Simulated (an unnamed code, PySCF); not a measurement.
C₂H₆InN, neutral, multiplicity 1. Atoms are numbered in the order given.

```xyz
10

In     0.0000     0.0000     1.1500
H      0.9121     1.4791     1.3150
H     -1.7370     0.0504     1.3150
H      0.8249    -1.5295     1.3150
C      0.0000     0.0000    -3.9165
C      0.0000     0.0000    -2.4615
N      0.0000     0.0000    -1.3074
H      0.6933     0.7676    -4.2914
H     -1.0114     0.2166    -4.2914
H      0.3181    -0.9842    -4.2914
```

Geometry: B3LYP-D3(BJ)/def2-SVP. The structure was generated by enumeration; whether it is a known compound was not checked. The def2 effective core potentials stand for the cores of In; spin–orbit coupling is left out.

Vertical ionisation energy (IE) and electron affinity (EA) in eV. Rows of orbital energies are one-electron estimates. Where ΔSCF, EOM or ADC give a negative EA the extra electron is unbound and the value depends on the basis.

```tsv
level	IE	EA
−ε(HOMO), −ε(LUMO), M06-2X/def2-TZVP (PySCF)	8.18	-0.35
−ε(HOMO), −ε(LUMO), PBE/def2-TZVP (PySCF)	5.98	1.43
ΔSCF, PBE0/def2-SVPD (unnamed code), final states of multiplicity 2 and 2	9.27	-0.88
ΔSCF, PBE/def2-SVPD (unnamed code), final states of multiplicity 2 and 2	___	___
```

Question: Complete the blanks. (An estimate is asked for; the answer gives what the named calculation found.)

Answer: 
- ΔSCF, PBE/def2-SVPD (unnamed code), final states of multiplicity 2 and 2, IE: 9.06
- ΔSCF, PBE/def2-SVPD (unnamed code), final states of multiplicity 2 and 2, EA: -0.71

Question: What vertical singlet–triplet gap does ΔSCF give with PBE0/def2-SVPD (unnamed code) and with PBE/def2-SVPD (unnamed code)? (The exact figures need the calculation; the answer reports its results.)

Answer: 5.62 and 5.33 eV (triplet above singlet where positive).
